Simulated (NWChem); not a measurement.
# BNH6; SMILES of its parts B.N

```xyz
8

B      0.0000     0.0000     0.9258
H      1.1609     0.2125     1.2515
H     -0.7645     0.8992     1.2515
H     -0.3965    -1.1116     1.2515
N      0.0000     0.0000    -0.7099
H      0.6142    -0.7264    -1.0797
H      0.3220     0.8951    -1.0797
H     -0.9362    -0.1687    -1.0797
```
Atoms are numbered in this order, from 1.

Level: PBE0/def2-SVP (NWChem), optimised geometry, unscaled harmonic frequencies. 

| frequency (cm⁻¹) | IR intensity (km/mol) |
|---|---|
| 285 | 0.0 |
| 654 | 2.4 |
| 654 | 2.4 |
| 705 | 7.5 |
| 1062 | 38.6 |
| 1062 | 38.6 |
| 1157 | 0.5 |
| 1157 | 0.5 |
| 1167 | 87.7 |
| 1307 | 109.2 |
| 1632 | 25.0 |
| 1632 | 25.0 |
| 2436 | 71.8 |
| 2514 | 237.8 |
| 2514 | 237.8 |
| 3495 | 6.9 |
| 3614 | 48.6 |
| 3614 | 48.6 |

```
Property                                                                           Result
-----------------------------------------------------------------------  ----------------
zero-point energy                                                           43.8 kcal/mol
thermal correction to the enthalpy at 298.15 K (with zero-point energy)     46.8 kcal/mol
heat capacity Cv                                                         11.9 cal/(mol K)
entropy at 298.15 K and 1 atm (symmetry number 3)                        57.0 cal/(mol K)
dipole moment                                                                      5.74 D
```

Rigid rotor and harmonic oscillator.
